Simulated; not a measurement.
Values are calculated unless marked as measured or tabulated.
Species: Sr. Configuration: [Kr] 5s2. Code: a radial shooting solver on a logarithmic mesh with Libxc functionals. Model: Dirac Kohn-Sham, PBEsol, spin-unpolarised, spherical densities, finite nucleus; Fermi nuclear charge, rms radius 4.224 fm.

Unscreened Slater integrals over Kohn-Sham orbitals (eV). Large and small components are both included. Empty in this configuration: 4d3/2.

integral           value
F0(5s1/2,5s1/2)   5.6890
F0(5s1/2,4p3/2)   7.2096
G1(5s1/2,4p3/2)  0.48469
F0(5s1/2,4p1/2)   7.2239
G1(5s1/2,4p1/2)  0.45850
F0(5s1/2,4s1/2)   7.3013
G0(5s1/2,4s1/2)  0.27668
F0(5s1/2,4d3/2)   6.1903
G2(5s1/2,4d3/2)   2.2615
F0(4p3/2,4p3/2)   15.553
F2(4p3/2,4p3/2)   8.1349
F0(4p3/2,4p1/2)   15.722
G2(4p3/2,4p1/2)   8.2139
F0(4p3/2,4s1/2)   16.654
G1(4p3/2,4s1/2)   11.110
F0(4p3/2,4d3/2)   9.5921
F2(4p3/2,4d3/2)   3.7335
G1(4p3/2,4d3/2)   4.1585
G3(4p3/2,4d3/2)   2.4648
F0(4p1/2,4p1/2)   15.897
F0(4p1/2,4s1/2)   16.867
G1(4p1/2,4s1/2)   11.366
F0(4p1/2,4d3/2)   9.6346
G1(4p1/2,4d3/2)   4.0597
F0(4s1/2,4s1/2)   18.054
F0(4s1/2,4d3/2)   9.8642
G2(4s1/2,4d3/2)   2.5694
F0(4d3/2,4d3/2)   7.2803
F2(4d3/2,4d3/2)   3.2974

Run time: the calculation behind this needed 0.16 s (wall time) on one thread (processor not recorded).
